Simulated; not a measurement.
Kinetic energies: the exact non-interacting value of the Kohn-Sham orbitals and orbital-free approximations, as 100 (|E| - |E exact|)/|E exact|, negative where the magnitude is too small. Species: No+ [Rn] 5f14 7s1; Ca [Ar] 4s2; Mg [Ne] 3s2; Lu3+ [Xe] 4f14. All-electron calculation, non-relativistic Kohn-Sham, exchange-only LDA, spin-polarised, spherical densities, point nucleus. Program: a radial shooting solver on a logarithmic mesh with Libxc functionals. Every spin shell is full or empty, so the densities are truly spherical. Functionals are evaluated on that one density, not self-consistently.

functional,No+,Ca,Mg,Lu3+
exact (hartree),32772.1,674.160,198.249,13839.6
Thomas-Fermi,-4.26,-6.96,-7.96,-4.86
von Weizsacker,-67.41,-43.43,-33.87,-63.12
TF + vW,+28.33,+49.61,+58.17,+32.02
TF + vW/9,-0.64,-0.67,-0.61,-0.77
TF + vW/5,+2.26,+4.36,+5.27,+2.51
LC94,+0.04,+0.06,+0.03,-0.05
APBEK,+0.05,+0.18,+0.17,-0.02
revAPBEK,+0.17,+0.49,+0.59,+0.13
Perdew 92,-0.63,-0.66,-0.60,-0.76
Thakkar,-0.84,-0.23,-0.08,-0.81
Pearson,-0.76,-1.42,-2.02,-0.94
LKT,+14.52,+27.83,+33.95,+16.60
PG1,+11.29,+22.34,+27.70,+12.94
Ernzerhof,-0.45,-0.16,+0.14,-0.54

Timing: 4 timed runs behind this took 0.17 to 0.49 s of wall time each, on one thread (processor not recorded).
